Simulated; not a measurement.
The scandium ion Sc3+, 18 electrons, occupied as [Ar]. Method: scalar-relativistic Kohn-Sham, LDA (Slater exchange, VWN5 correlation), spin-unpolarised, spherical densities, finite nucleus; Fermi nuclear charge, rms radius 3.5459 fm; computed with a radial shooting solver on a logarithmic mesh with Libxc functionals.

Normalised radial functions P(r) = r R(r), r in bohr:

| r | 1s | 2p | 3d |
|---|---|---|---|
| 0.004009 | 0.7141 | 0.0048 | 0.0000 |
| 0.004557 | 0.8011 | 0.0062 | 0.0000 |
| 0.005221 | 0.9037 | 0.0080 | 0.0000 |
| 0.005934 | 1.0104 | 0.0101 | 0.0000 |
| 0.006744 | 1.1273 | 0.0129 | 0.0000 |
| 0.007665 | 1.2548 | 0.0164 | 0.0000 |
| 0.008781 | 1.4022 | 0.0212 | 0.0000 |
| 0.009981 | 1.5518 | 0.0270 | 0.0001 |
| 0.01134 | 1.7115 | 0.0342 | 0.0001 |
| 0.01289 | 1.8804 | 0.0433 | 0.0001 |
| 0.01477 | 2.0680 | 0.0556 | 0.0002 |
| 0.01679 | 2.2501 | 0.0701 | 0.0002 |
| 0.01908 | 2.4342 | 0.0882 | 0.0004 |
| 0.02169 | 2.6164 | 0.1106 | 0.0005 |
| 0.02484 | 2.8022 | 0.1402 | 0.0007 |
| 0.02824 | 2.9634 | 0.1745 | 0.0011 |
| 0.03209 | 3.1042 | 0.2164 | 0.0015 |
| 0.03648 | 3.2168 | 0.2669 | 0.0022 |
| 0.04179 | 3.2963 | 0.3315 | 0.0031 |
| 0.0475 | 3.3249 | 0.4038 | 0.0045 |
| 0.05398 | 3.3013 | 0.4884 | 0.0063 |
| 0.06135 | 3.2197 | 0.5859 | 0.0088 |
| 0.07029 | 3.0663 | 0.7037 | 0.0125 |
| 0.07989 | 2.8599 | 0.8274 | 0.0172 |
| 0.0908 | 2.5987 | 0.9617 | 0.0237 |
| 0.1032 | 2.2928 | 1.1033 | 0.0323 |
| 0.1182 | 1.9348 | 1.2567 | 0.0445 |
| 0.1344 | 1.5860 | 1.3970 | 0.0596 |
| 0.1527 | 1.2454 | 1.5252 | 0.0791 |
| 0.1736 | 0.9316 | 1.6322 | 0.1038 |
| 0.1989 | 0.6444 | 1.7117 | 0.1367 |
| 0.226 | 0.4272 | 1.7449 | 0.1750 |
| 0.2569 | 0.2639 | 1.7306 | 0.2209 |
| 0.292 | 0.1506 | 1.6648 | 0.2748 |
| 0.3345 | 0.0751 | 1.5396 | 0.3408 |
| 0.3802 | 0.0352 | 1.3759 | 0.4100 |
| 0.4321 | 0.0146 | 1.1790 | 0.4845 |
| 0.4911 | 0.0054 | 0.9642 | 0.5616 |
| 0.5626 | 0.0016 | 0.7354 | 0.6423 |
| 0.6395 | 0.0004 | 0.5368 | 0.7125 |
| 0.7268 | 0.0001 | 0.3671 | 0.7721 |
| 0.826 | 0.0000 | 0.2334 | 0.8159 |
| 0.9464 | 0.0000 | 0.1319 | 0.8402 |
| 1.076 | 0.0000 | 0.0701 | 0.8390 |
| 1.222 | 0.0000 | 0.0336 | 0.8132 |
| 1.389 | 0.0000 | 0.0144 | 0.7636 |
| 1.592 | 0.0000 | 0.0051 | 0.6873 |
| 1.809 | 0.0000 | 0.0016 | 0.5979 |
| 2.056 | 0.0000 | 0.0004 | 0.4974 |
| 2.337 | 0.0000 | 0.0001 | 0.3933 |
| 2.677 | 0.0000 | 0.0000 | 0.2874 |
| 3.043 | 0.0000 | 0.0000 | 0.1998 |
| 3.459 | 0.0000 | 0.0000 | 0.1287 |
| 3.931 | 0.0000 | 0.0000 | 0.0761 |
| 4.504 | 0.0000 | 0.0000 | 0.0392 |
| 5.119 | 0.0000 | 0.0000 | 0.0187 |
| 5.818 | 0.0000 | 0.0000 | 0.0079 |
| 6.612 | 0.0000 | 0.0000 | 0.0029 |
| 7.575 | 0.0000 | 0.0000 | 0.0008 |
| 8.61 | 0.0000 | 0.0000 | 0.0002 |

1s: eigenvalue -4417.8 eV, 0 radial nodes, <r> = 0.0732 bohr, 90 % of the charge inside 0.131 bohr. 2p: eigenvalue -421.30 eV, 0 radial nodes, <r> = 0.308 bohr, 90 % of the charge inside 0.508 bohr. 3d (empty): eigenvalue -32.542 eV, 0 radial nodes, <r> = 1.35 bohr, 90 % of the charge inside 2.22 bohr.

Run time: the calculation behind this took 1.4 s of wall time on one thread (processor not recorded).
